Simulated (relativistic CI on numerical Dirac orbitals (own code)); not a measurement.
Lr XIV: computed level list

Method of calculation: Dirac-Coulomb-Breit CI, orbitals from a KLI potential per configuration, QED by a radiative potential, unscaled Slater integrals (own radial code, finite nucleus).

Configuration list (outside the closed core [Xe] 4f14 5d10): 5f4 6s2 6p6, 5f6 6s2 6p4, 5f6 6p6, 5f5 6s 6p6, 5f6 6s 6p5, 5f3 6s2 6p6 6d, 5f3 6s2 6p6 5g, 5f3 6s2 6p6 7s, 5f3 6s2 6p6 7p, 5f2 6s2 6p6 7s2, 5f3 6s2 6p6 8s, 5f4 6p6 7s2. Levels of other configurations are missing.

```
No.  Configuration  Term  J  E (eV)   %  Landé g          jj configuration (%)
  1    5f6 6s2 6p4    7P  2  0.0000  17    1.898          5f5/2^6 6p3/2^2 (62)
  2    5f6 6s2 6p4    9D  3  1.3983  21    1.697    5f5/2^5 5f7/2 6p3/2^2 (65)
  3    5f6 6s2 6p4    9D  2  2.1477  26    1.682    5f5/2^5 5f7/2 6p3/2^2 (47)
  4    5f6 6s2 6p4    9D  4  2.4529  20    1.588  5f5/2^4 5f7/2^2 6p3/2^2 (53)
  5    5f6 6s2 6p4    5D  0  2.6348  37                   5f5/2^6 6p3/2^2 (59)
  6    5f6 6s2 6p4    7F  1  2.9854  23    1.666    5f5/2^5 5f7/2 6p3/2^2 (76)
  7    5f6 6s2 6p4    9D  3  3.2199  21    1.543    5f5/2^5 5f7/2 6p3/2^2 (48)
  8    5f6 6s2 6p4    9F  5  3.2521  20    1.514  5f5/2^4 5f7/2^2 6p3/2^2 (44)
  9    5f6 6s2 6p4    9G  6  3.8875  19    1.455  5f5/2^4 5f7/2^2 6p3/2^2 (40)
 10    5f6 6s2 6p4    7G  4  4.0471  17    1.440  5f5/2^4 5f7/2^2 6p3/2^2 (45)
 11    5f6 6s2 6p4    7H  8  4.3268  35    1.358    5f5/2^5 5f7/2 6p3/2^2 (37)
 12    5f6 6s2 6p4    9G  7  4.4448  36    1.413  5f5/2^4 5f7/2^2 6p3/2^2 (40)
 13    5f6 6s2 6p4    7G  5  4.5515  22    1.379  5f5/2^4 5f7/2^2 6p3/2^2 (42)
 14    5f6 6s2 6p4    5G  2  4.5862  17    1.271    5f5/2^5 5f7/2 6p3/2^2 (49)
 15    5f6 6s2 6p4    7G  6  4.6959  20    1.331    5f5/2^5 5f7/2 6p3/2^2 (41)
 16    5f6 6s2 6p4    5D  1  4.7581  31    1.382    5f5/2^5 5f7/2 6p3/2^2 (69)
 17    5f6 6s2 6p4    5H  7  5.0646  23    1.232    5f5/2^5 5f7/2 6p3/2^2 (68)
 18    5f6 6s2 6p4    5F  1  5.1167  23    1.139  5f5/2^4 5f7/2^2 6p3/2^2 (46)
 19    5f6 6s2 6p4    7F  2  5.2062  16    1.617  5f5/2^4 5f7/2^2 6p3/2^2 (56)
 20    5f6 6s2 6p4    7D  3  5.7605  15    1.327  5f5/2^4 5f7/2^2 6p3/2^2 (46)
 21    5f6 6s2 6p4    5I  4  5.7763  26    0.791    5f5/2^5 5f7/2 6p3/2^2 (79)
 22    5f6 6s2 6p4    7G  2  5.9642  20    1.062  5f5/2^4 5f7/2^2 6p3/2^2 (43)
 23    5f6 6s2 6p4    5I  5  5.9652  13    0.994    5f5/2^5 5f7/2 6p3/2^2 (80)
 24    5f6 6s2 6p4    5D  0  6.2041  42           5f5/2^4 5f7/2^2 6p3/2^2 (46)
 25    5f6 6s2 6p4    7G  4  6.4055  13    1.281    5f5/2^5 5f7/2 6p3/2^2 (41)
 26    5f6 6s2 6p4    5D  2  6.4970  17    1.397  5f5/2^4 5f7/2^2 6p3/2^2 (43)
 27    5f6 6s2 6p4    5G  3  6.5018  17    1.109  5f5/2^4 5f7/2^2 6p3/2^2 (42)
 28    5f6 6s2 6p4    9G  8  6.5439  16    1.156    5f5/2^5 5f7/2 6p3/2^2 (46)
 29    5f6 6s2 6p4    7G  6  6.6383  10    1.079    5f5/2^5 5f7/2 6p3/2^2 (61)
 30    5f6 6s2 6p4    5D  3  6.7712  14    1.442  5f5/2^4 5f7/2^2 6p3/2^2 (39)
```

Energies count from the lowest computed level. Filled j subshells are mostly left out of the jj labels.

The mean weight of the leading LS term, summed over parents, in these 30 levels is 22 %, and that of the leading jj configuration (from the same eigenvectors) 52 %, so jj coupling describes them better and the LS labels are nominal.

At this charge energies of transitions that change n are usually good to better than 1 %, and those within a shell (Δn = 0) to a few per cent. Terms inside the open d or f shell come out 10 to 20 % too wide with unscaled integrals. Levels and lines within the n = 5 or 6 shells can be off by up to 10 % or somewhat more, and those that change n by about 2 %, since core polarisation is missing. The computed lowest level isn't the tabulated ground level, which NIST ASD gives as 5f4 5I4.

LS names give the leading component of a level, which can be under half, so a name can repeat, a term be missing and a line seem to break the LS rules.

Timing: the run behind this took 33 s (wall time) on one thread (processor not recorded).
